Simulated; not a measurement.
Reactions of AlH₇OSi₂, SMILES `[SiH3][O][AlH][SiH3]`.

Calculated with an electronic-structure code (gas phase, PBE0-D4/def2-TZVP geometries, no zero-point term in ΔE). CCSD(T)/CBS is the MP2 limit (def2-TZVPP, def2-QZVPP) plus CCSD(T) − MP2 in def2-TZVPP, frozen cores. This one scheme is used for every species. Double bonds are as drawn, so ΔE can hold a change between cis and trans. DFT in def2-TZVPP. def2 core potentials past Kr. For Br, Cd outer-core shells are correlated without core-valence functions, which leaves a few kJ/mol of doubt a bond. Scalar relativity is left out up to krypton. One conformer a species, not always the lowest.

```tsv
reaction	ωB97M-V (kJ/mol)	r2SCAN-D4 (kJ/mol)	CCSD(T)/CBS(def2) (kJ/mol)
`[SiH3][O][AlH][SiH3]` + `[OH][Cd][Br]` → `[SiH3][O][Cd][Br]` + `[OH][AlH][SiH3]`	0	3	2
`[SiH3][O][AlH][SiH3]` + `B[Si](O)(F)F` → `B[Si](O)(F)[SiH3]` + `[F][AlH][O][SiH3]`	-12	-14	-12
`[SiH3][O][AlH][SiH3]` + `B/C=C/CO` → `B/C=[CH]/[AlH][SiH3]` + `OCO[SiH3]`	196	200	199
`[SiH3][O][AlH][SiH3]` + `O[SiH](F)F` → `F[SiH](F)O[SiH3]` + `[AlH2][O][SiH3]`	-101	-90	-97
`[SiH3][O][AlH][SiH3]` + `B/C=N/CN` → `[BH2][AlH][O][SiH3]` + `NC/N=C/[SiH3]`	57	66	56
`[SiH3][O][AlH][SiH3]` + `[NH2][Al]([OH])[F]` → `[NH2][Al]([F])[O][SiH3]` + `[OH][AlH][SiH3]`	-6	-6	-5
`[SiH3][O][AlH][SiH3]` + `O[BH][AlH2]` → `[AlH2][BH]O[SiH3]` + `[AlH2][O][SiH3]`	-78	-67	-75
`[SiH3][O][AlH][SiH3]` + `C[SiH2]F` → `F[SiH2]C[SiH3]` + `[OH][AlH][SiH3]`	104	105	105
`[SiH3][O][AlH][SiH3]` + `C=C=C(O)Cl` → `C=C=C(Cl)O[SiH3]` + `[OH][AlH][SiH3]`	23	24	23
`[SiH3][O][AlH][SiH3]` + `O[Si]O` → `O[Si]O[SiH3]` + `[AlH2][O][SiH3]`	-95	-84	-90
```

Largest T1 diagnostic: 0.015, for `O[Si]O`.

Wall times of runs on species here (4 to 13 atoms): PBE0-D4/def2-TZVPP single point (26 runs), 0.6 to 4 s each; wB97M-V/def2-TZVPP single point (26 runs), 2.4 to 15 s each; MP2/def2-QZVPP single point (23 runs), 3.4 to 40 s each; PBE0-D4/def2-TZVP vibrational analysis (20 runs), 16 s to 3 min each. They ran on 2 to 4 threads of various AMD EPYC, Arm Neoverse and Intel Xeon processors (where recorded). Some hosts were shared, so the times are rough. The program was a development build.
